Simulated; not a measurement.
Complexes of Pt with 8 d electrons: PBE-D4/def2-TZVP single points on relaxed structures, gas phase. Core potentials for Pt, no spin–orbit coupling. Binding counts from free atoms in the multiplicity of their measured ground term, without zero-point energy. Singlets are spin-restricted. Names give formal oxidation states. A dash marks a value that wasn't run or was left out as unsound. The structures are stationary points that may keep the symmetry of their start. Remarks come from the PBE and PBE0 runs and from stability tests at other levels; not every state was tested. HOMO above LUMO (over both spins in singlets and doublets, within one spin in higher multiplets; at PBE or PBE0), or a gap under 0.15 eV within one spin, warns that the state may not be the lowest or that an electron is smeared out.

| species | atoms | state | geometry | HOMO (eV) | LUMO (eV) | gap (eV) | vertical IE (eV) | binding per atom (eV) | lowest of the spins relaxed | point group (within 0.1 Å) | remarks |
| --- | --- | --- | --- | --- | --- | --- | --- | --- | --- | --- | --- |
| trans-PtMe2(CNMe)2 (C6H12N2Pt) | 21 | singlet | PBE0-D4/def2-SVP | -4.57 | -1.68 | 2.88 | 7.09 | 4.29 | singlet, of singlet/triplet | – | – |
| trans-PtH(phosphinine)2Cl (C10H11ClP2Pt) | 25 | singlet | PBE-D4/def2-SVP | -5.28 | -3.05 | 2.23 | – | 4.77 | – | – | restricted SCF unstable in HF, gap within one spin near zero at PBE or PBE0 (+1 doublet), HOMO above LUMO (+1 doublet) |
| Pt(S2CMe)2 (C4H6PtS4) | 15 | singlet | PBE0-D4/def2-SVP | -4.99 | -3.31 | 1.68 | 7.43 | 4.28 | singlet, of singlet/triplet | – | – |

The gap (eV) runs from 1.68 (Pt(S2CMe)2) to 2.88 (trans-PtMe2(CNMe)2).

Run times: 13 of the runs behind this (inputs of 15 to 25 atoms) took 4.6 s to 1.9 min of wall time each (median 13 s), on 4 to 6 threads of various AMD EPYC, Arm Neoverse and Intel Xeon processors. Of these: PBE-D4/def2-TZVP single point (7 runs, 15 to 25 atoms), 4.6 to 36 s each on 4 to 6 threads; PBE-D4/def2-SVP relaxation (25 atoms), 1.9 min on 6 threads. This isn't a like-for-like benchmark. The hosts were shared, so the times are rough. The program was a development build.
